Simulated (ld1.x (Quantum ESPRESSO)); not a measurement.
# Np (Z = 93): ultrasoft pseudisation with PBEsol, fully relativistic reference atom.

```
Element                 : neptunium (Np)
Generator               : ld1.x (Quantum ESPRESSO) 7.5
Type                    : ultrasoft
Functional              : PBEsol
Relativity              : fully relativistic
Frozen core             : [Xe] 4f14 5d10
Valence charge          : 15
Reference configuration : 5f4 6s2 6p6 6d1 7s2 7p0
Partial waves           : 6s (bound): rcut 1.80, rcutus 2.20 bohr; 7s (bound): rcut 1.80, rcutus 2.20 bohr; 6p (bound): rcut 2.55, rcutus 3.00 bohr; 7p (bound, empty): rcut 2.55, rcutus 3.00 bohr; 6d (bound): rcut 2.75, rcutus 3.75 bohr; 6d channel at 2.8 Ry: rcut 2.75, rcutus 3.75 bohr; 5f (bound): rcut 1.55, rcutus 1.90 bohr; 5f channel at 0.1 Ry: rcut 1.55, rcutus 1.90 bohr
Local potential         : all-electron potential smoothed inside 2.95 bohr (lloc = -1)
Core correction         : Bessel-smoothed model core inside 1.50 bohr
Augmentation charge     : PSQ, radius 1.25 bohr
```

Open shells are filled in proportion to 2j + 1 (rel_dist='average').

All-electron outer shells of the reference configuration (PBEsol, scalar-relativistic, ld1.x):

| shell | level (eV) | outermost node (bohr) | outermost maximum (bohr) |
| --- | --- | --- | --- |
| 5p | -217.27 | 0.40 | 0.69 |
| 5d | -104.61 | 0.42 | 0.78 |
| 6s | -50.01 | 0.76 | 1.32 |
| 6p | -24.01 | 0.87 | 1.58 |
| 7s | -4.34 | 1.71 | 3.42 |
| 5f | -4.29 | 0.43 | 1.02 |
| 6d | -2.29 | 1.05 | 2.35 |
| 7p | -1.11 | 2.17 | 4.85 |

Question: Is a potential produced?

Answer: No. ld1.x (Quantum ESPRESSO) 7.5 stopped with "chargeps: negative rho": the spherical valence density built from the smooth waves and the augmentation charge turned negative at some radius.

Run time: the calculation behind this lasted 0.3 s of wall time on one thread (processor not recorded).
